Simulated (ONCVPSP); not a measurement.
**Pa: one change to an ONCV potential, before and after**

ONCVPSP 4.0.1 input, shortened (lines: element, Z, core and valence counts, functional; n l f; lmax; l rc ep ncon nbas qcut; lloc lpopt rc5 dvloc0; l nproj debl; icmod fcfact rcfact), revPBE, fully relativistic:

```
  Pa 91.00   13    6  -102130      upf
    1    0    2.00
    2    0    2.00
    2    1    6.00
    3    0    2.00
    3    1    6.00
    3    2   10.00
    4    0    2.00
    4    1    6.00
    4    2   10.00
    4    3   14.00
    5    0    2.00
    5    1    6.00
    5    2   10.00
    5    3    2.00
    6    0    2.00
    6    1    6.00
    6    2    1.00
    7    0    1.75
    7    1    0.25
    3
    0    2.90    0.00    4    8    4.00
    1    3.65    0.00    5    8    3.40
    2    2.65    0.00    4    7    3.20
    3    1.75    0.00    4    8    9.10
    4    4    1.65    6.00
    0    2    2.50
    1    2    0.90
    2    2    3.60
    3    3    1.80
    0    0.00    0.00
```

Open shells are filled in proportion to 2j + 1.

Change: local potential polynomial inside 1.65 bohr (lpopt 4, dvloc0 1.5 Ha).

Cutoffs: the cutoffs (Ha) at which the residual kinetic energy of the hardest occupied pseudo-wave falls to 1 and 0.1 mHa per electron; they do not see the model core or the augmentation charge, which bear on the density cutoff. Errors are all-electron minus pseudo energies relative to the spin-unpolarised reference configuration.

Problem. How do hardness, ghosts and transferability respond?

Solution. The potential gets neither clearly harder nor softer (34 Ha and 38 Ha → 34 Ha and 38 Ha); the lowest positive-energy flag moves from s at 26.8 eV to none; the errors of the 4 common tests hardly move; the range in which the s phases agree widens (upper end 0.7 → 1.7); the range in which the p1/2 phases agree widens (upper end 1.5 → 4.3); neither file shows a bound ghost.

```csv
quantity,base,changed
"cutoff, loose",34 Ha,34 Ha
"cutoff, tight",38 Ha,38 Ha
bound ghosts,none,none
GHOST(+) flags under 300 eV,s at 26.8 eV,none
"error for 5f2 6s2 6p6 6d1 7s2 7p0, meV [ΔE -0.74 eV]",-0.1,-0.1
"error for 5f2 6s2 6p6 6d1 7s1 7p0, meV [ΔE 5.79 eV]",-0.1,-0.3
"error for 5f2 6s2 6p6 6d1 7s0 7p0, meV [ΔE 17.48 eV]",-2.2,-2.4
"error for 5f2 6s2 6p6 6d1.5 7s1.5 7p0, meV [ΔE 0.17 eV]",-2.0,-2.1
s: phases at 2.94 bohr within 0.05 rad from the reference energy up to (Ha; the scan ends near 5),0.7,1.7
p3/2: phases at 3.71 bohr within 0.05 rad from the reference energy up to (Ha; the scan ends near 5),1.9,1.7
p1/2: phases at 3.71 bohr within 0.05 rad from the reference energy up to (Ha; the scan ends near 5),1.5,4.3
d5/2: phases at 2.69 bohr within 0.05 rad from the reference energy up to (Ha; the scan ends near 5),to the end of the scan,2.3
d3/2: phases at 2.69 bohr within 0.05 rad from the reference energy up to (Ha; the scan ends near 5),to the end of the scan,2.2
f7/2: phases at 1.78 bohr within 0.05 rad from the reference energy up to (Ha; the scan ends near 5),to the end of the scan,to the end of the scan
f5/2: phases at 1.78 bohr within 0.05 rad from the reference energy up to (Ha; the scan ends near 5),to the end of the scan,to the end of the scan
```

Time and hardware: two timed runs behind this took 13 s of wall time each, on one thread (processor not recorded).
